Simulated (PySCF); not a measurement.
Constitutional and geometric isomers with formula C2H5NSi. Isolated molecules, 0 K electronic values unless said otherwise. One relaxed conformer stands for each flexible species; it need not be the lowest. Strings in code marks are SMILES.

Quantity: electronic energy of isomers of C2H5NSi relative to `N#CC[SiH3]`, in kcal/mol.

A: `C#CN[SiH3]`
B: `NC#C[SiH3]`
C: `C1=[SiH]CN1`
D: `C=NC=[SiH2]` (C–N–C–Si torsion 180°)
E: `C#C[SiH2]N`
F: `C=CN=[SiH2]` (C–C–N–Si torsion 55°)

Put the candidates in order of electronic energy of isomers of C2H5NSi relative to `N#CC[SiH3]`, lowest first, for M06-2X/def2-TZVP // B3LYP-D3(BJ)/def2-TZVP (PySCF).

E (5.69 kcal/mol), A (25.4 kcal/mol), B (28.4 kcal/mol), F (31.2 kcal/mol), C (46.0 kcal/mol), D (48.2 kcal/mol)
